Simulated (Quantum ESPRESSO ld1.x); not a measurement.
Ionisation ladder of protactinium, from Pa LXVII to Pa LXXXVIII. Each ion is in the ground configuration listed by NIST, and IE = E(next ion) - E(this ion). Method: scalar-relativistic Kohn-Sham, LDA (Slater exchange, VWN5 correlation), spin-polarised, spherical densities, point nucleus; open shells are filled with parallel spins first; computed with ld1.x of Quantum ESPRESSO 7.5.

| species | configuration | E (hartree) | IE, Delta-SCF (eV) | <r> HOMO (bohr) | IE, NIST (eV) | kind | error (eV) |
|---|---|---|---|---|---|---|---|
| Pa LXVII | [Ar] 3d7 | -22881.522 | 7760.6 | 0.133 | 7690 | theory | +70.6 |
| Pa LXVIII | [Ar] 3d6 | -22596.325 | 7929.7 | 0.132 | 7870 | theory | +59.7 |
| Pa LXIX | [Ar] 3d5 | -22304.913 | 8146.2 | 0.131 | 8040 | theory | +106.2 |
| Pa LXX | [Ar] 3d4 | -22005.547 | 8321.3 | 0.131 | 8410 | theory | -88.7 |
| Pa LXXI | [Ar] 3d3 | -21699.747 | 8497.2 | 0.130 | 8590 | theory | -92.8 |
| Pa LXXII | [Ar] 3d2 | -21387.478 | 8674.0 | 0.129 | 8780 | theory | -106.0 |
| Pa LXXIII | [Ar] 3d1 | -21068.716 | 8851.1 | 0.128 | 8960 | theory | -108.9 |
| Pa LXXIV | [Ar] | -20743.443 | 9726.9 | 0.143 | 9460 | theory | +266.9 |
| Pa LXXV | [Ne] 3s2 3p5 | -20385.988 | 9883.9 | 0.143 | 9620 | theory | +263.9 |
| Pa LXXVI | [Ne] 3s2 3p4 | -20022.762 | 10038.5 | 0.142 | 9790 | theory | +248.5 |
| Pa LXXVII | [Ne] 3s2 3p3 | -19653.853 | 10238.4 | 0.142 | 9950 | theory | +288.4 |
| Pa LXXVIII | [Ne] 3s2 3p2 | -19277.597 | 10398.4 | 0.141 | 11100 | theory | -701.6 |
| Pa LXXIX | [Ne] 3s2 3p1 | -18895.465 | 10555.8 | 0.140 | 11290 | theory | -734.2 |
| Pa LXXX | [Ne] 3s2 | -18507.546 | 11705.8 | 0.139 | 11660 | theory | +45.8 |
| Pa LXXXI | [Ne] 3s1 | -18077.366 | 11880.8 | 0.139 | 11840 | theory | +40.8 |
| Pa LXXXII | [Ne] | -17640.755 | 25641 | 0.0532 | 24660 | theory | +980.6 |
| Pa LXXXIII | [He] 2s2 2p5 | -16698.479 | 26065 | 0.0529 | 25080 | theory | +984.8 |
| Pa LXXXIV | [He] 2s2 2p4 | -15740.613 | 26481 | 0.0527 | 25540 | theory | +940.8 |
| Pa LXXXV | [He] 2s2 2p3 | -14767.463 | 27041 | 0.0523 | 25970 | theory | +1071.3 |
| Pa LXXXVI | [He] 2s2 2p2 | -13773.715 | 27476 | 0.0521 | 30230 | theory | -2754.1 |
| Pa LXXXVII | [He] 2s2 2p1 | -12763.995 | 27902 | 0.0518 | 30800 | theory | -2898.1 |
| Pa LXXXVIII | [He] 2s2 | -11738.620 | 31624 | 0.0562 | 31520 | theory | +104.0 |

Reference values: NIST Atomic Spectra Database (exp. = measured, semi-emp. = semi-empirical, theory = theoretical value adopted there). The ionisation energy per charge of the ion left behind rises most, in proportion, at Pa LXXXII ([Ne]), from 146.68 to 312.69 eV. Open shells are spherical and high-spin; term and fine-structure splittings are not resolved. Spin-orbit splitting is averaged out at the scalar-relativistic level. Nuclear size, the Breit interaction and QED, all absent here, shift the 1s and 2s values of heavy ions.

Beside tabulated values, note that scalar-relativistic runs lack spin-orbit coupling.

Time and hardware: 23 timed runs behind this took 0.56 to 0.73 s of wall time each (median 0.62 s), on one thread (processor not recorded).
